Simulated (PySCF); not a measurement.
Zr(C5H4Cl)Cl3, C5H4Cl4Zr (singlet state).
Geometry (PBE0-D3(BJ)/def2-SVP, Å), atoms numbered from 1 in this order:
```xyz
14
C5H4Cl4Zr angstrom
Zr     0.0977    0.0242   -1.3538
C      0.5138   -0.9846    0.9018
Cl     1.3885   -2.4556    0.9791
C     -0.8914   -0.8711    0.7662
C     -1.1941    0.5108    0.7147
C      0.0177    1.2370    0.8164
C      1.0833    0.3121    0.9303
H     -1.5914   -1.7017    0.7033
H     -2.1876    0.9414    0.5938
H      0.1168    2.3216    0.7879
H      2.1448    0.5365    1.0135
Cl     2.3331    0.0425   -2.0865
Cl    -0.9201    1.8809   -2.3699
Cl    -0.9307   -1.8377   -2.3535
```

Level of theory: PySCF 2.14.0, PBE0-D3(BJ)/def2-SVP geometry optimisation, gas phase, def2 core potentials past Kr.

(1) Which atoms are bound to Zr1, and at what distances?

(2) List the angles at Zr1, the widest 15.

(3) Describe the arrangement about Zr1 in numbers.

(4) What are the other bond lengths?

(5) Give some angles away from the centre.

(6) What are the rotational constants (commonest isotopes, rigid rotor)?

## Answers

(1) 8 atoms: Cl13 2.349 Å, Cl14 2.350 Å, Cl12 2.352 Å, C5 2.487 Å, C6 2.487 Å, C7 2.504 Å, C4 2.505 Å, C2 2.506 Å. The nearest atom not counted as bound is H9, at 3.14 Å (others tie with it).

(2) 
```json
{"angle": "C2–Zr1–Cl13", "degrees": "141.2", "distance of the outer atoms (Å)": "4.58"}
{"angle": "C5–Zr1–Cl12", "degrees": "138.7", "distance of the outer atoms (Å)": "4.53"}
{"angle": "C6–Zr1–Cl14", "degrees": "138.0", "distance of the outer atoms (Å)": "4.52"}
{"angle": "C7–Zr1–Cl14", "degrees": "130.6", "distance of the outer atoms (Å)": "4.41"}
{"angle": "C4–Zr1–Cl12", "degrees": "129.9", "distance of the outer atoms (Å)": "4.40"}
{"angle": "C4–Zr1–Cl13", "degrees": "118.5", "distance of the outer atoms (Å)": "4.17"}
{"angle": "C7–Zr1–Cl13", "degrees": "118.3", "distance of the outer atoms (Å)": "4.17"}
{"angle": "C6–Zr1–Cl12", "degrees": "107.4", "distance of the outer atoms (Å)": "3.90"}
{"angle": "Cl12–Zr1–Cl14", "degrees": "106.8", "distance of the outer atoms (Å)": "3.78"}
{"angle": "C5–Zr1–Cl14", "degrees": "106.4", "distance of the outer atoms (Å)": "3.87"}
{"angle": "Cl12–Zr1–Cl13", "degrees": "105.7", "distance of the outer atoms (Å)": "3.75"}
{"angle": "Cl13–Zr1–Cl14", "degrees": "104.6", "distance of the outer atoms (Å)": "3.72"}
{"angle": "C2–Zr1–Cl14", "degrees": "97.9", "distance of the outer atoms (Å)": "3.66"}
{"angle": "C2–Zr1–Cl12", "degrees": "97.2", "distance of the outer atoms (Å)": "3.65"}
{"angle": "C5–Zr1–Cl13", "degrees": "88.9", "distance of the outer atoms (Å)": "3.39"}
```

(3) Angles from 32.8° to 141.2°. Some of the bound atoms are bonded to each other. The Zr–C distances aren't all alike: 2.487 to 2.506 Å.

(4) C2–Cl3 1.713 Å; C2–C4, C2–C7 1.416 Å; C4–C5, C6–C7 1.416 Å; C5–C6 1.416 Å. (A selection.)

(5) Zr1–C2–Cl3 118.1°, Zr1–C2–C4 73.5°, Cl3–C2–C4 125.4°, C4–C2–C7 109.1°, Zr1–C4–C2 73.6°, Zr1–C4–C5 72.8°, C2–C4–C5 107.1°, Zr1–C5–C4 74.2°, Zr1–C5–C6 73.5°, C4–C5–C6 108.4°.

(6) A = 765.0, B = 494.6, C = 472.5 MHz: an asymmetric top.

Charge 0, singlet. Whether it is a minimum is left open (no frequencies).

The PBE0-D3(BJ)/def2-SVP geometry optimisation behind this (14 atoms in its input) took 20 min on one thread of Intel Xeon at 2.5 GHz, with a peak memory of 1.1 GiB. The host was shared with other jobs, which can slow a run.
